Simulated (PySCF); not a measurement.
C9H6MoO3, singlet (GFN2-xTB optimised geometry):

```
19

Mo    -0.149    -0.786     0.000
C      2.198    -0.786     0.000
C      1.770     0.395    -0.658
C      0.935     1.295     0.000
C      0.515     1.033     1.329
C      0.935    -0.128     1.975
C      1.785    -1.045     1.306
H      2.912    -1.442    -0.488
H      2.162     0.631    -1.643
H      0.670     2.239    -0.468
H     -0.067     1.777     1.864
H      0.683    -0.296     3.018
H      2.175    -1.904     1.843
O     -1.691    -3.097     1.310
C     -1.140    -2.239     0.795
O     -0.409    -2.391    -2.606
C     -0.346    -1.801    -1.629
O     -2.912     0.360    -0.699
C     -1.895    -0.099    -0.448
```

Calculation: PySCF 2.14.0 with CAM-B3LYP/def2-SVP, def2 effective core potentials past Kr.

### Question
What are the frontier orbital energies and the dipole moment?

### Answer
HOMO-2 -7.28 eV, HOMO-1 -7.06 eV, HOMO -7.06 eV, LUMO -0.24 eV, LUMO+1 -0.24 eV; dipole moment 6.09 D.

On the same geometry PBE/def2-SVP, def2 effective core potentials past Kr in PySCF gives HOMO-2 -5.28 eV, HOMO-1 -5.20 eV, HOMO -5.20 eV, LUMO -2.15 eV, LUMO+1 -2.15 eV; dipole moment 5.60 D.
